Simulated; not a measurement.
A made-up structure of CH3BClF, closed shell:

F1  (-0.986, 1.649, 0.362)
B2  (-0.275, 0.802, -0.363)
C3  (0.153, -0.536, 0.328)
Cl4  (1.082, -1.618, -0.733)
H5  (-0.008, 1.109, -1.487)
H6  (-1.435, 1.908, 1.110)
H7  (0.761, -0.326, 1.213)
(Å)

It is relaxed with PBE-D4/def2-SVP and then PBE0-D4/def2-TZVP. Atoms count as bonded within 1.22 times the sum of their covalent radii (H–H: 0.88 Å). The end point is not checked to be a true minimum.

Task: Does its bonding change? (A judgement: the text doesn't fix the answer.)

Result: Computed: Yes. Formed: C3–H6; broken: F1–H6.

Where it ends: The first stage lowers the energy by 5.99 eV in 28 steps. It ends as CH₃BClF ([F][BH][CH2][Cl]):
```
7
angstrom
F -0.6947 2.2819 0.2318
B -0.2499 1.2104 -0.4030
C -0.0233 -0.0787 0.4576
Cl 0.5777 -1.4630 -0.4816
H -0.0523 1.2931 -1.5791
H -0.9566 -0.3781 0.9436
H 0.6921 0.1227 1.2604
```

Labels in which every atom is bracketed show which atoms are joined, not bond orders.

For scale, one of the runs: PBE0-D4/def2-TZVP relaxation, 148 basis functions, launched by `dft run in.yaml --threads 2 --pin off --events-out ev --progress --plain --max-ram 4352MiB`. The run took about 27 s on 2 CPU threads of an Arm Neoverse V2 (shared host).
